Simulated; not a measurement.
Md26+, configuration [Xe] 4f14 5d7. Calculated with a radial shooting solver on a logarithmic mesh with Libxc functionals: scalar-relativistic Kohn-Sham, LDA (Slater exchange, VWN5 correlation), spin-polarised, spherical densities, finite nucleus; open shells are filled with parallel spins first (spin-orbit coupling, left out, can overturn this in heavy ions); Fermi nuclear charge, rms radius 5.89 fm (estimated from 0.836 A^(1/3) + 0.57 fm).

Unscreened Slater integrals over Kohn-Sham orbitals (hartree). They are taken over the spin-up orbitals.

integral     value
F0(5d,5d)   1.3744
F2(5d,5d)  0.73004
F4(5d,5d)  0.50517
F0(5d,5p)   1.4317
F2(5d,5p)  0.75768
G1(5d,5p)  0.95438
G3(5d,5p)  0.60863
F0(5d,5s)   1.4914
G2(5d,5s)  0.68178
F0(5p,5p)   1.5003
F2(5p,5p)  0.80811
F0(5p,5s)   1.5731
G1(5p,5s)   1.0289
F0(5s,5s)   1.6642

Derived for the open shells (J is the average intra-shell exchange parameter used in DFT+U). 5d: Racah B = F2/49 - 5 F4/441 = 0.009171 hartree, C = 35 F4/441 = 0.04009 hartree, C/B = 4.37, F4/F2 = 0.692, J = (F2 + F4)/14 = 0.08823 hartree.

Timing: the calculation behind this took 0.28 s on one thread (processor not recorded).
